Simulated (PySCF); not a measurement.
Caution: the restricted solution is unstable towards spin-unrestricted or complex orbitals, so a lower solution exists.

## CHF, SMILES `[CH]F` (charge 0, multiplicity 1)

Computed with PBE0-D3(BJ)/def2-TZVP run with PySCF 2.14.0.

* **HOMO**: -7.23 eV
* **dipole moment**: 1.50 D
* **LUMO**: -2.76 eV
* **HOMO–LUMO gap**: 4.47 eV
* **total energy**: -3763.84 eV
* **cost**: around 4 core-seconds (rough)

```xyz
3

C     -0.1057     0.4983     0.0000
F      0.9978    -0.1899     0.0000
H     -0.8921    -0.3084     0.0000
```
Charge 0, spin multiplicity 1.
